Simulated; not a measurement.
Ir I, 77 electrons, occupied as [Xe] 4f14 5d7 6s2 (the NIST ground configuration).

All-electron calculation, Dirac Kohn-Sham, LDA (Slater exchange, Perdew-Wang correlation), spin-unpolarised, spherical densities, point nucleus; open shells are shared between the two j in proportion to 2j + 1. Program: a radial shooting solver on a logarithmic mesh with Libxc functionals.

Energy parts (eV):
part                       energy
total                  -485666.89
kinetic                 553501.54
electron-nucleus      -1219346.87
Hartree                 189395.21
exchange-correlation     -9216.77

Orbitals (lengths in bohr, moments of r in powers of bohr):
orbital  occ.  eigenvalue (eV)      <r^2>
1s1/2       2        -75959.08  0.0004198
2s1/2       2        -13279.15   0.006365
2p1/2       2        -12723.22   0.004520
2p3/2       4        -11097.18   0.005712
3s1/2       2        -3105.202    0.04145
3p1/2       2        -2855.833    0.03787
3p3/2       4        -2499.879    0.04436
3d3/2       4        -2082.466    0.03415
3d5/2       6        -2005.491    0.03592
4s1/2       2        -661.7234     0.2027
4p1/2       2        -556.5748     0.2075
4p3/2       4        -472.1379     0.2416
4d3/2       4        -299.5498     0.2582
4d5/2       6        -283.8776     0.2705
5s1/2       2         -98.0599      1.073
5p1/2       2         -64.9004      1.280
4f5/2       6         -64.1030     0.3461
4f7/2       8         -60.9796     0.3564
5p3/2       4         -51.1582      1.536
5d3/2     2.8          -8.1183      3.374
5d5/2     4.2          -6.8835      3.726
6s1/2       2          -6.5904      9.520
6p1/2       0          -1.8257      19.29
6p3/2       0          -1.1938      25.69

The highest occupied level is 6s1/2 at -6.590 eV. For comparison, the ionisation energy in NIST's Atomic Spectra Database is 8.967 eV (measured). In exact Kohn-Sham theory the highest level is minus the ionisation energy, but local and semilocal functionals leave it too shallow, through self-interaction and a potential that decays too fast; potentials with the right tail come closer. Summed over all electrons, <r^2> = 65.09 bohr^2, which gives a Langevin (diamagnetic) susceptibility term of -51.6 x 10^-6 cm^3/mol. The density falls to 0.001 e/bohr^3 at r = 4.52 bohr.

Beside tabulated values, note that spin-unpolarised runs miss the spin-polarisation part of the exchange energy of open shells.

The run behind this took 0.29 s of wall time on one thread (processor not recorded).
